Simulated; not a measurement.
Program: an electronic-structure code.

Input:

```yaml
crystal:
  periodic: [false, false, false]
  atoms:
    - { symbol: Si, position_ang: [0.007034, -0.031702, 0.0416] }
    - { symbol: "N", position_ang: [0.038666, -0.067969, 1.767675] }
    - { symbol: C, position_ang: [-1.149067, -0.420092, 2.547985] }
    - { symbol: H, position_ang: [-1.924411, -0.852831, 1.912119] }
    - { symbol: H, position_ang: [-0.880766, -1.164899, 3.306449] }
    - { symbol: H, position_ang: [-1.56305, 0.463605, 3.050408] }
    - { symbol: C, position_ang: [1.156974, 0.440868, 2.562293] }
    - { symbol: H, position_ang: [1.42814, -0.300418, 3.323509] }
    - { symbol: H, position_ang: [2.033582, 0.61955, 1.936995] }
    - { symbol: H, position_ang: [0.886166, 1.379119, 3.063682] }
    - { symbol: Cl, position_ang: [2.010106, -0.13095, -0.73406] }
    - { symbol: Cl, position_ang: [-0.889716, 1.74993, -0.820552] }
    - { symbol: Cl, position_ang: [-1.151458, -1.684211, -0.714401] }
basis:
  gaussian: { orbitals: "6-31G" }
hamiltonian:
  xc: pbe0
md:
  timestep: 1.0
  n_steps: 25
  ensemble: nve
  temperature: 1500.0
  initial_velocities: maxwell_boltzmann
  seed: 438589
  masses: [{ species: H, mass: 2.014 }]
  dt: 0.5
```

Command:

```bash
$ dft run input.yaml --threads 1 --pin off --max-ram 2048MiB --backend cpu --events-out ev --progress --plain --runs-dir out
```

Task: What happens when this is run?

Result: The input was rejected before any iteration.

```
Error: YAML parse error: error: line 29 column 3: unknown field `dt`, expected one of timestep, n_steps, ensemble, temperature, temperature_schedule, friction, pressure, stress_2d, fix_cell, beads, quantum_up_to, nose_hoover, initial_velocities, initial_site_velocities, seed, constraints, density_extrapolation, masses
  --> <input>:29:3
   |
27 |   seed: 438589
28 |   masses: [{ species: H, mass: 2.014 }]
29 |   dt: 0.5
   |   ^ unknown field `dt`, expected one of timestep, n_steps, ensemble, temperature, temperature_schedule, friction, pressure, stress_2d, fix_cell, beads, quantum_up_to, nose_hoover, initial_velocities, initial_site_velocities, seed, constraints, density_extrapolation, masses
```

Cost: the PBE0/6-31G dynamics run behind this (13 atoms in its input) lasted 0.02 s of wall time on one thread of Arm Neoverse V2. The host was shared with other jobs. The program was a development build.
